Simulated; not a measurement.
Reactions of C2H10Si3 (`C=C[SiH]([SiH3])[SiH3]`).

Gas-phase electronic energies from the program, PBE0-D4/def2-TZVP geometries. CBS: MP2 limit from def2 TZ/QZ plus the TZ coupled-cluster correction, frozen cores. This one scheme is used for every species. For Ge outer-core shells are correlated without core-valence functions, which leaves a few kJ/mol of doubt a bond. Scalar relativity is left out up to krypton. Each species was taken in one conformer, which may not be the lowest.

Task: Order these by ΔE at CCSD(T)/CBS, lowest first. (Best estimate.)
A. `C=C[SiH]([SiH3])[SiH3]` → `[SiH3]CC1[SiH2][SiH2]1`
B. `C=C[SiH]([SiH3])[SiH3]` + `[SiH3][S][GeH3]` → `C=C[SiH2][S][GeH3]` + trisilane
C. `C=C[SiH]([SiH3])[SiH3]` + `O[Si](O)(Cl)Cl` → `O[Si](Cl)(Cl)O[SiH3]` + `C=C[SiH2][SiH3]`
D. `C=C[SiH]([SiH3])[SiH3]` + `N=CCl` → `[SiH3]/N=C/Cl` + `C=C[SiH2][SiH3]`
E. `C=C[SiH]([SiH3])[SiH3]` + `O[SiH]` → `[SiH]O[SiH3]` + `C=C[SiH2][SiH3]`
F. `C=C[SiH]([SiH3])[SiH3]` → `C=C[SiH2][SiH3]` + `[SiH2]`
G. `C=C[SiH]([SiH3])[SiH3]` → `C=C([SiH3])[SiH2][SiH3]`

Result: C (-98.3 kJ/mol), E (-85.7 kJ/mol), D (-37.2 kJ/mol), B (-10.3 kJ/mol), G (+2.2 kJ/mol), A (+49.2 kJ/mol), F (+243.7 kJ/mol).

Largest T1 diagnostic: 0.016, for `O[SiH]`.

Wall times of runs on species here: PBE0-D4/def2-TZVP vibrational analysis (10 runs), 0.9 s to 2.2 min each. They ran on 2 to 4 threads of various Arm Neoverse and Intel Xeon processors (where recorded), plus one NVIDIA H100 GPU for one of the runs. Some shared hosts and GPUs; development build.
